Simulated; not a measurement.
Minus the highest occupied eigenvalue as an estimate of the ionisation energy, Bi to Bi19+. The LB94 potential has the -1/r tail that LDA and GGA lack but no energy functional. All-electron calculation, scalar-relativistic Kohn-Sham, LB94 model potential, spin-polarised, spherical densities, finite nucleus; open shells are filled with parallel spins first (spin-orbit coupling, left out, can overturn this in heavy ions); Fermi nuclear charge, rms radius 5.5211 fm. Program: a radial shooting solver on a logarithmic mesh with Libxc functionals.

| species | configuration | HOMO | -e(HOMO) (eV) | <r> (bohr) | IE, NIST (eV) | kind |
|---|---|---|---|---|---|---|
| Bi | [Hg] 6p3 | 6p up | 8.866 | 2.94 | 7.286 | exp. |
| Bi+ | [Hg] 6p2 | 6p up | 16.533 | 2.71 | 16.703 | exp. |
| Bi2+ | [Hg] 6p1 | 6p up | 25.147 | 2.54 | 25.571 | exp. |
| Bi3+ | [Hg] | 6s | 47.911 | 1.98 | 45.4 | exp. |
| Bi4+ | [Xe] 4f14 5d10 6s1 | 6s up | 59.777 | 1.92 | 54.86 | exp. |
| Bi5+ | [Xe] 4f14 5d10 | 5d | 90.305 | 1.19 | 88 | semi-emp. |
| Bi6+ | [Xe] 4f14 5d9 | 5d down | 108.14 | 1.17 | 103 | theory |
| Bi7+ | [Xe] 4f14 5d8 | 5d down | 126.71 | 1.14 | 122 | theory |
| Bi8+ | [Xe] 4f14 5d7 | 5d down | 145.99 | 1.11 | 143 | theory |
| Bi9+ | [Xe] 4f14 5d6 | 5d down | 166.00 | 1.09 | 161 | theory |
| Bi10+ | [Xe] 4f14 5d5 | 5d up | 188.08 | 1.08 | 183 | theory |
| Bi11+ | [Xe] 4f14 5d4 | 5d up | 209.10 | 1.06 | 208 | theory |
| Bi12+ | [Xe] 4f14 5d3 | 5d up | 230.67 | 1.04 | 229 | theory |
| Bi13+ | [Xe] 4f14 5d2 | 5d up | 252.81 | 1.02 | 252 | theory |
| Bi14+ | [Xe] 4f14 5d1 | 5d up | 275.54 | 1.00 | 273 | semi-emp. |
| Bi15+ | [Xe] 4f14 | 5p | 381.51 | 0.869 | 370 | semi-emp. |
| Bi16+ | [Kr] 4d10 4f14 5s2 5p5 | 5p down | 407.91 | 0.859 | 409 | theory |
| Bi17+ | [Kr] 4d10 4f14 5s2 5p4 | 5p down | 434.89 | 0.848 | 436 | theory |
| Bi18+ | [Kr] 4d10 4f14 5s2 5p3 | 5p up | 463.25 | 0.843 | 464 | theory |
| Bi19+ | [Kr] 4d10 4f14 5s2 5p2 | 5p up | 490.82 | 0.833 | 520 | theory |

Reference values: NIST Atomic Spectra Database (exp. = measured, semi-emp. = semi-empirical, theory = theoretical value adopted there). Open shells are spherical and high-spin; term and fine-structure splittings are not resolved. Spin-orbit splitting is averaged out at the scalar-relativistic level.

Run times: 20 timed runs behind this took 0.21 to 3 s of wall time each (median 0.23 s), on one thread (processor not recorded).
